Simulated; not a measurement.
Species: Cm72+. Configuration: [Ar] 3d6. All-electron calculation, Dirac Kohn-Sham, relativistic LDA (MacDonald-Vosko exchange, VWN5 correlation), spin-unpolarised, spherical densities, finite nucleus; open shells fill j = l - 1/2 first; Fermi nuclear charge, rms radius 5.8153 fm. Program: a radial shooting solver on a logarithmic mesh with Libxc functionals.

Spin-orbit splittings of the eigenvalues, e(l+1/2) - e(l-1/2), with zeta = 2 splitting/(2l+1) and mean radii in bohr:

shell  occ.  splitting (eV)  zeta (eV)  <r> j=l-1/2  <r> j=l+1/2
2p        6            4704       3136      0.04259      0.05316
3p        6            1196      797.3       0.1248       0.1418
3d        6           247.8      99.14       0.1210       0.1259

Run time: the calculation behind this took 0.07 s of wall time on one thread (processor not recorded).
